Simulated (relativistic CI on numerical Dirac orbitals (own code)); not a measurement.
## Ions with 70 electrons, Th²⁰⁺ to Lr³³⁺

Computed by Dirac-Coulomb-Breit CI, separate exchange-only KLI orbitals for each configuration, model QED (radiative potential, 1s self-energy scaled to tabulated hydrogen-like ionisation energies), unscaled Slater integrals (own radial code, finite nucleus).

Configurations in the expansion (outside the closed core [Kr] 4d10 4f14 5s2): 5p6.5d2, 5p6.6s2, 5p6.5d.5f, 5p6.5d.6s, 5p5.5d3, 5p6.5f2, 5p6.5d.6p. Levels of other configurations are missing.

Energies above each ion's lowest level, in cm⁻¹. Levels are followed by their leading LS label, which can pass from one level to another where the coupling changes.

```tsv
Ion	5p6.5d2 3F_2	5p6.5d2 3P_0	5p6.5d2 3F_3	5p6.5d2 3P_2	5p6.5d2 3P_1
Th²⁰⁺	0.0	35536.6	66611.8	84104.6	89679.8
Pa²¹⁺	0.0	36688.9	73106.1	91015.2	96784.4
Cm²⁶⁺	0.0	42348.4	111703.4	131675.8	138406.3
Bk²⁷⁺	0.0	43463.8	120749.4	141131.9	148053.4
Cf²⁸⁺	0.0	44574.8	130273.2	151065.2	158177.4
Es²⁹⁺	?	?	?	?	?
Fm³⁰⁺	0.0	46785.3	150816.5	172426.1	179919.2
Md³¹⁺	0.0	47885.4	161868.2	183886.0	191569.4
No³²⁺	0.0	48982.7	173461.9	195887.7	203761.5
Lr³³⁺	0.0	50077.3	185615.3	208448.7	216512.8
```

Problem. Fill in the row of Es²⁹⁺.

Solution. 5p6.5d2 3F_2 0.0, 5p6.5d2 3P_0 45681.8, 5p6.5d2 3F_3 140290.1, 5p6.5d2 3P_2 161491.1, 5p6.5d2 3P_1 168793.8 (cm⁻¹).

The lowest level keeps the configuration 5p6.5d2 and J = 2 throughout.

Between Z = 100 and 103 the energy of 5p6.5d2 3P_0 follows a local power law Z^2.3. For orientation: electrostatic splittings inside a shell grow about linearly with the screened charge, excitations that change n as its square, and fine structure as its fourth power; written in Z itself the exponents are larger, since the screened charge grows faster in proportion.

Run times: 10 timed runs behind this needed 0.95 to 1.9 s of wall time each (median 1 s), on one thread (processor not recorded).
